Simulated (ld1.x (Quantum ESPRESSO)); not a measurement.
## potassium (K): excitation energies, all-electron against TM

ld1.x (Quantum ESPRESSO) 7.5 input, shortened:

```
&input
   title='K', zed=19., rel=1, dft='BP', iswitch=3,
   config='[Ar] 3d0 4s0.5 4p0'
 /
 &inputp
   pseudotype=2, tm=.true., lloc=-2, rcloc=3.10,
   nlcc=.true., rcore=1.35
 /
3
4S  1  0   0.50   0.00  3.10  3.10  0.0
4P  2  1   0.00   0.00  1.80  1.80  0.0
3D  3  2   0.00   0.00  4.20  4.20  0.0
 &test
   configts(1)='3d0 4s0.5 4p0'
 /
```

Energies are relative to the spin-unpolarised reference configuration 3d0 4s0.5 4p0; without spin polarisation the order of configurations can differ from experiment. Not all tests gave a result: 1 of 4 tests not solved or not reliable. Left out of the table: 3d0 4s0 4p1 (solver errors, printed error -1.3 eV).

```
valence configuration  charge  ΔE all-electron (eV)  error AE − PS (meV)
          3d0 4s1 4p0       0                -1.704                 -1.2
          3d1 4s0 4p0       0                 0.758                 +0.6
      3d0.5 4s0.5 4p0       0                -0.469                 -0.2
```

Note: ghost state, extra bound levels that the all-electron valence spectrum of the same l lacks: p at -4.4 eV. A true bound ghost makes a file unfit for plane-wave use. The 4p radius (1.80 bohr) lies inside the outermost node of the all-electron wave (1.85 bohr), which a nodeless pseudo-wave cannot match soundly.

The calculation behind this needed 1.1 s (wall time) on one thread (processor not recorded).
